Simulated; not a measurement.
Values are calculated unless marked as measured or tabulated.
Coulomb parameter of the 5f shell of the californium ion Cf3+ in the model configuration [Rn] 5f8 7s1, as a second difference U = [E(n + 0.5) + E(n - 0.5) - 2 E(n)] / (0.5)^2 with all orbitals relaxed. "Bare": the charge of the atom changes with n. "Screened": the 7s shell takes up the change at fixed total charge, which measures U(5f,5f) + U(7s,7s) - 2 U(5f,7s). Code: a radial shooting solver on a logarithmic mesh with Libxc functionals. Model: scalar-relativistic Kohn-Sham, BLYP, spin-unpolarised, spherical densities, finite nucleus; Fermi nuclear charge, rms radius 5.84 fm (estimated from 0.836 A^(1/3) + 0.57 fm). Estimate both.

Answer. U(bare) = 15.937 eV, U(screened by 7s) = 4.893 eV, against the Slater integral F0(5f,5f) = 22.750 eV with frozen orbitals.

Cost: 5 timed runs behind this took 0.19 to 0.2 s of wall time each (median 0.19 s), on one thread (processor not recorded).
